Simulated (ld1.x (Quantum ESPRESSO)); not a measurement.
# Tm: PAW pseudisation with PBE, scalar-relativistic reference atom.

| Item | Value |
| --- | --- |
| Element | Tm |
| Generator | ld1.x (Quantum ESPRESSO) 7.5 |
| Type | PAW |
| Functional | PBE |
| Relativity | scalar-relativistic |
| Frozen core | [Kr] 4d10 |
| Valence charge | 23 |
| Reference configuration | 4f13 5s2 5p6 5d0 6s0 6p0 (charge +2) |
| Partial waves | 5s (bound): rcut 1.75, rcutus 2.05 bohr; 6s (bound, empty): rcut 1.75, rcutus 2.05 bohr; 5p (bound): rcut 1.90, rcutus 2.05 bohr; 6p (bound, empty): rcut 1.90, rcutus 2.05 bohr; 5d (bound, empty): rcut 2.85, rcutus 3.45 bohr; 5d channel at 0.35 Ry: rcut 2.85, rcutus 3.45 bohr; 4f (bound): rcut 0.70, rcutus 0.75 bohr; 4f channel at 0.95 Ry: rcut 0.70, rcutus 0.75 bohr |
| Local potential | all-electron potential smoothed inside 2.80 bohr (lloc = -1) |
| Core correction | a·sin(br)/r model core, default radius (core density twice the valence density) |
| Augmentation charge | PSQ, inside the norm-conserving radii |

All-electron outer shells of the reference configuration (PBE, scalar-relativistic, ld1.x):

| shell | level (eV) | outermost node (bohr) | outermost maximum (bohr) |
| --- | --- | --- | --- |
| 4p | -340.72 | 0.26 | 0.49 |
| 4d | -186.04 | 0.24 | 0.50 |
| 5s | -68.01 | 0.59 | 1.10 |
| 5p | -41.46 | 0.63 | 1.26 |
| 4f | -17.55 | – | 0.50 |
| 6s | -15.07 | 1.47 | 2.94 |
| 5d | -13.43 | 0.72 | 1.87 |
| 6p | -10.37 | 1.77 | 3.64 |

Calculated quality:

- Cutoffs needed: over 300 Ry and over 300 Ry (the cutoffs (Ry, on a coarse ladder) from which the occupation-weighted sum of valence levels, in a spherical-Bessel basis at the reference potential, stays within 10 and 1 mRy of its value at 400 Ry)
- Ghost test: no extra level below or beside the all-electron valence levels (s, p, d, f tested) (spherical-Bessel basis up to 400 Ry, 20 bohr box)
- Largest excitation error: -34 meV (all-electron minus pseudo) for 4f12 5s2 5p6 5d0 6s0 6p0, out of 7 test configurations
- Lowest eigenvalue of the overlap operator: 0.14 (s channel)
- Density cutoff estimated by the generator: 1184 Ry

Generation and tests took about 5.3 s on one core of a shared server CPU.
